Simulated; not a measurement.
C3H7N, SMILES `C=CCN` (charge 0, multiplicity 1).

Cartesian coordinates (Å):
```xyz
11

C     -1.3096     0.3884    -0.5421
C     -0.7662    -0.5522     0.2163
C      0.6376    -0.5506     0.7458
N      1.4895     0.5684     0.4097
H     -0.7504     1.2671    -0.8474
H     -2.3341     0.3161    -0.8867
H     -1.3648    -1.4172     0.4987
H      0.5954    -0.6352     1.8388
H      1.1331    -1.4720     0.4156
H      1.5867     0.6515    -0.5950
H      1.0827     1.4356     0.7387
```
Charge 0, multiplicity 1.

Frozen-core energies in 6-31g from the program at a geometry from PBE0-D3(BJ)/def2-TZVP; the HF reference has <S^2> = 0.00 and the T1 diagnostic is 0.009.

```csv
level,energy (Ha),difference from CCSDT(Q) (mHa)
HF,-172.01954,432.48
MP2,-172.39614,55.88
CCSD,-172.44020,11.82
CCSD(T),-172.45055,1.47
CCSDT,-172.45114,0.88
CCSDT(Q),-172.45202,0.00
```
